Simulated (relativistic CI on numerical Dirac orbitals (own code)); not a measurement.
# Slater and spin-orbit integrals, Og⁵¹⁺

Calculated at this level of theory: Dirac-Coulomb-Breit CI, separate exchange-only KLI orbitals for each configuration, QED by a radiative potential, unscaled Slater integrals (own radial code, finite nucleus).

Slater integrals F^k, G^k are unscaled and averaged over j, outside the closed core [Kr] 4d10; ζ comes from projecting the Hamiltonian with its Breit term on Σ l·s of the shell.

- 4f¹⁴5s²5p⁵: ζ(5p) = 2.0498e+06 cm⁻¹; <r>(5p) = 0.4272, <r^2>(5p) = 0.2057 (bohr units).
- 4f¹⁴5s²5p⁴5d: F^2(5p,5p) = 238320, ζ(5p) = 2.0519e+06, F^2(5p,5d) = 226990, G^1(5p,5d) = 273420, G^3(5p,5d) = 175700, ζ(5d) = 191660 cm⁻¹; <r>(5p) = 0.4271, <r^2>(5p) = 0.2056, <r>(5d) = 0.4604, <r^2>(5d) = 0.2392 (bohr units).
- 4f¹⁴5s²5p⁴5f: F^2(5p,5p) = 238280, ζ(5p) = 2.0536e+06, F^2(5p,5f) = 221900, G^2(5p,5f) = 203770, G^4(5p,5f) = 143990, ζ(5f) = 38482 cm⁻¹; <r>(5p) = 0.4271, <r^2>(5p) = 0.2056, <r>(5f) = 0.4693, <r^2>(5f) = 0.2501 (bohr units).

Averages of the first 10 configurations, taken without configuration mixing, which lowers the lowest level and can move excited configurations by several eV; other configurations of the list can lie among them:

| Configuration | Parity | States | Average energy above the lowest level (eV) |
| --- | --- | --- | --- |
| 4f¹⁴5s²5p⁵ | odd | 6 | 127.6 |
| 4f¹⁴5s²5p⁴5d | even | 150 | 481.6 |
| 4f¹⁴5s5p⁶ | even | 2 | 519.6 |
| 4f¹⁴5s²5p⁴5f | odd | 210 | 754.0 |
| 4f¹⁴5s5p⁵5d | odd | 120 | 869.4 |
| 4f¹⁴5s²5p⁴5g | even | 270 | 994.3 |
| 4f¹⁴5s5p⁵5f | even | 168 | 1142.4 |
| 4f¹⁴5s²5p³5d5f | even | 2800 | 1108.9 |
| 4f¹⁴5s²5p⁴6s | even | 30 | 869.5 |
| 4f¹⁴5s5p⁵5g | odd | 216 | 1382.7 |

Cost: the calculation behind this took 0.76 s on one thread of Intel Xeon 6975P-C (Granite Rapids). The host was shared, so the time is rough.
